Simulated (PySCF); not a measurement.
**EPR parameters of [C8H7N]+**

Compound: C₈H₇N (charge +1 and doublet state).
Geometry (GFN2-xTB, Å), atoms numbered from 1 in this order:
```xyz
16
C8H7N angstrom
C      3.5909   -0.6940   -0.1959
C      2.4313   -0.3736   -0.1183
C      1.0797    0.0132   -0.0273
C      0.7720    1.3858    0.1687
C     -0.5542    1.8033    0.2612
C     -1.5741    0.8888    0.1652
C     -1.2821   -0.4997   -0.0327
N     -2.2819   -1.3757   -0.1268
C      0.0609   -0.9151   -0.1264
H      4.6026   -0.9754   -0.2629
H      1.5804    2.0977    0.2427
H     -0.7762    2.8488    0.4086
H     -2.6058    1.1993    0.2371
H     -3.2445   -1.0765   -0.0607
H     -2.0983   -2.3594   -0.2671
H      0.2916   -1.9588   -0.2768
```

The hyperfine couplings belong to this conformer and change with its torsions.

The species is `c1c([NH2+])cc(cc1)C#C` [radical] (charge +1).

Level of theory: UKS B3LYP, pcH-1 on C H N, non-relativistic, mean-field spin-orbit, GIAO (PySCF 2.14.0). Isolated species at its GFN2-xTB geometry (one conformer only). A GFN2-xTB geometry isn't a minimum of the functional, and hyperfine couplings can be far from their values at a DFT geometry, by a factor of two or more for some ions and for spin on atoms past the first row. No stability test was run, so a lower SCF solution isn't excluded.

| Item | Value |
| --- | --- |
| g1, g2, g3 | 2.00214, 2.00268, 2.00349 |
| g_iso | 2.00277 |
| Form of g | rhombic: the two nearest values differ by 40 % of g3 − g1 |
| ⟨S²⟩ | 0.7688 (exact 0.7500) |
| HOMO–LUMO gap, α and β orbitals | 5.27, 1.92 eV |
| Total energy | -363.50308 Eh |
| Basis functions | 295 |

Hyperfine couplings atom by atom, in MHz; T1 to T3 are the principal values of the dipolar part; ρ(0) is the spin density at the nucleus:

```
atom  isotope  a_iso     T1     T2    T3  Mulliken spin population  ρ(0) (bohr⁻³)
  C1      13C    2.1   -3.8   -2.9   6.7                      0.04         0.0019
  C2      13C   -0.3   -1.8    0.0   1.8                      0.01        -0.0003
  C3      13C  -16.1   -4.2    1.5   2.7                     -0.06        -0.0143
  C4      13C   35.4  -34.9  -33.5  68.4                      0.44         0.0315
  C5      13C  -25.6  -15.9    7.0   8.9                     -0.15        -0.0228
  C6      13C   22.4  -24.2  -23.2  47.3                      0.29         0.0199
  C7      13C  -14.7   -8.6   -6.2  14.8                      0.07        -0.0131
  N8      14N   14.1  -16.2  -16.0  32.1                      0.32         0.0435
  C9      13C    5.0   -7.8   -7.0  14.8                      0.09         0.0045
 H10       1H   -3.0   -1.9   -0.7   2.6                      0.00        -0.0007
 H11       1H  -28.8  -16.3   -1.7  18.1                     -0.02        -0.0064
 H12       1H    6.1   -3.1   -0.3   3.5                      0.00         0.0014
 H13       1H  -20.2  -10.5   -2.6  13.1                     -0.01        -0.0045
 H14       1H  -24.6  -17.0   -5.4  22.5                     -0.01        -0.0055
 H15       1H  -25.1  -18.3   -5.0  23.3                     -0.01        -0.0056
 H16       1H   -7.6   -3.5   -2.6   6.1                      0.00        -0.0017
```

Largest spin populations (Mulliken): C4 (+0.44), N8 (+0.32), C6 (+0.29) and C5 (-0.15). Three atoms exceed +0.15. The positive populations add up to 1.27 and the negative ones to -0.27, together 2S = 1.

N8, the radical centre as drawn in `C#Cc1cccc([NH2+])c1`, holds a spin population of +0.32 out of 1.

Axes: g1 is normal to the molecular plane and g2 points within 1° of the C5–C6 bond.

Under fast tumbling the dipolar parts average out, and these isotropic splittings remain (the largest six): 1 × 1H (H11, I = 1/2, 2 lines) with 1.03 mT, 1 × 1H (H15, I = 1/2, 2 lines) with 0.89 mT, 1 × 1H (H14, I = 1/2, 2 lines) with 0.88 mT, 1 × 1H (H13, I = 1/2, 2 lines) with 0.72 mT, 1 × 14N (N8, I = 1, 3 lines) with 0.50 mT and 1 × 1H (H16, I = 1/2, 2 lines) with 0.27 mT.

H14 and H15 aren't averaged: N8 is flat or nearly so (angle sum 360°), and its turn about the short N8–C7 bond (1.33 Å) is taken as slow.

The 13C coupling of C4 (35.4 MHz) shows only in satellite lines or after enrichment, since that isotope makes up about 1.07 % of natural carbon.

The spin density at the nucleus, in bohr⁻³, is negative for C5 (-0.0228), C3 (-0.0143) and C7 (-0.0131), for instance. A restricted open-shell determinant has no negative spin density anywhere; here it arises because α and β orbitals differ (spin polarisation).

The run took 1.7 min of wall time (grids of density and orbitals included) on one thread of an Arm Neoverse V2, shared host with 96 logical CPUs at a one-minute load of 84, and the process peaked at 1.1 GiB of memory.
